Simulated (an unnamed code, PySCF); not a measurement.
Pair of molecules: CH4O (SMILES CO) (first 6 atoms) with CH6Si (SMILES C[SiH3]); geometry from B3LYP-D3(BJ)/def2-TZVP.
(charge 0, multiplicity 1):
```xyz
14

C      0.33690    -0.27053    -0.27642
O      0.52993     0.78422     0.65793
H     -0.21442    -1.10857     0.16176
H      1.32678    -0.62097    -0.56478
H     -0.18588     0.07090    -1.17587
H     -0.33090     1.10812     0.94283
C      1.31223     0.35261     3.99110
Si    -0.40750    -0.29946     3.64883
H      1.78047     0.65885     3.05535
H      1.93201    -0.41509     4.45821
H      1.27760     1.21263     4.66245
H     -1.26076     0.74295     3.01836
H     -1.08142    -0.71255     4.90585
H     -0.37612    -1.47277     2.74297
```

Monomers are frozen at their geometry in the pair; levels with a basis set take the counterpoise correction.

Frozen-core correlation. CBS(a, b) extrapolates the correlation energy as X⁻³ and adds the Hartree–Fock energy of set b.

Run with the unnamed code (Gaussian orbitals); PySCF for the dispersion terms.

The comparison value is -2.76 kcal/mol (MP2/CBS(aug-cc-pV(D+d)Z, aug-cc-pV(T+d)Z) + ΔCCSD(T)/aug-cc-pV(D+d)Z). It is a level with limits of its own, not the exact answer.

Question: Order these levels by how close they come to the comparison value for the interaction energy, closest first: PBE0-D3(BJ)/def2-TZVPPD, B2PLYP/def2-TZVPPD, PBE/def2-TZVPPD. Give each level's value less the comparison value.

Answer: PBE0-D3(BJ)/def2-TZVPPD (-0.13 kcal/mol), PBE/def2-TZVPPD (1.19 kcal/mol), B2PLYP/def2-TZVPPD (1.36 kcal/mol)

The unnamed code is a first-principles code.
